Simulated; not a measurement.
# Worked example: the barrier

An elementary step of C$_{2}$H$_{11}$NOSi$_{2}$, singlet (C₂H₁₁NOSi₂ (CN[SiH]([SiH3])OC) → CH₆OSi₂ ([SiH3][SiH]1[CH2][O]1) + CH₅N ([CH3][NH2]) (still joined by a long Si–N bond); bonds formed: Si1–C5, N2–H6; bonds broken: C5–H6; bonds weakened to dative contacts: Si1–N2). “Start” is the structure reached by relaxing down from the saddle towards the reactants; PBE0-D4/def2-TZVP structures. The saddle:

```xyz
17
angstrom
Si -0.1567 0.9602 -0.2020
N 0.6118 -0.6438 -0.8181
C 0.4877 -1.8441 0.0105
O 0.4993 1.4347 1.2030
C 1.8118 1.3625 0.4605
H 1.5263 -0.0208 -0.6028
H -0.1447 1.8303 -1.4079
Si -2.4052 0.3513 0.2067
H 0.4741 -0.8264 -1.8065
H 1.1857 -2.6142 -0.3199
H 0.7214 -1.5767 1.0419
H -0.5281 -2.2405 -0.0212
H 2.5118 0.8226 1.1066
H 2.1825 2.3805 0.3203
H -2.5503 -0.6626 1.2909
H -2.9950 -0.2482 -1.0298
H -3.2322 1.5352 0.5680
```

Basis: def2-TZVPP and def2-QZVPP; cores frozen in the correlated methods.

Energies in eV:

| quantity | saddle | start |
| --- | --- | --- |
| Hartree–Fock, triple zeta (X = 3) | -21479.08633 | -21482.86107 |
| Hartree–Fock, quadruple zeta (X = 4) | -21479.85802 | -21483.64374 |
| MP2 correlation, X = 3 | -29.39111 | -28.57206 |
| MP2 correlation, X = 4 | -31.44251 | -30.62162 |
| CCSD(T) correlation, X = 3 | -32.35964 | -31.58606 |

Q: Work out the barrier at the basis limit: extrapolate Hartree–Fock as E(X) = E∞ + A exp(−7.88 √X) and the MP2 correlation as E(X) = E∞ + B X^−2.97 (the exponents that Neese and Valeev fitted for def2-TZVPP and QZVPP), then add CCSD(T) − MP2 in triple zeta.

A: Each step is linear, so take the differences first (saddle − start): Hartree–Fock 3.77474 (X = 3) and 3.78572 (X = 4); MP2 correlation -0.81905 and -0.82089; CCSD(T) correlation -0.77358.
Two points give E∞ = E(4) + w [E(4) − E(3)], with w = 1/(exp(7.88 (2 − √3)) − 1) = 0.1377 for Hartree–Fock and w = 1/((4/3)^2.97 − 1) = 0.7407 for the correlation.
Hartree–Fock: 3.78572 + 0.1377 × 0.01098 = 3.7872 eV.
MP2 correlation: -0.82089 + 0.7407 × (-0.00184) = -0.8223 eV.
CCSD(T) − MP2: -0.77358 − (-0.81905) = 0.0455 eV.
Sum: 3.7872 + (-0.8223) + 0.0455 = 3.0104 eV, or 69.42 kcal/mol. Plain CCSD(T) in triple zeta gives 3.0012 eV, so the larger basis shifts the result by 0.0092 eV.

No T1 diagnostic of these runs exceeds 0.014.

Labels in which every atom is bracketed show which atoms are joined, not bond orders.

For scale, one of the runs: CCSD(T)/def2-TZVPP, 362 basis functions (an equivalent command: `dft run in.yaml --threads 3 --backend cuda`). Hardware: 3 CPU threads and a share of one NVIDIA H100, shared host. Wall time 19 s; peak host memory 0.86 GiB.
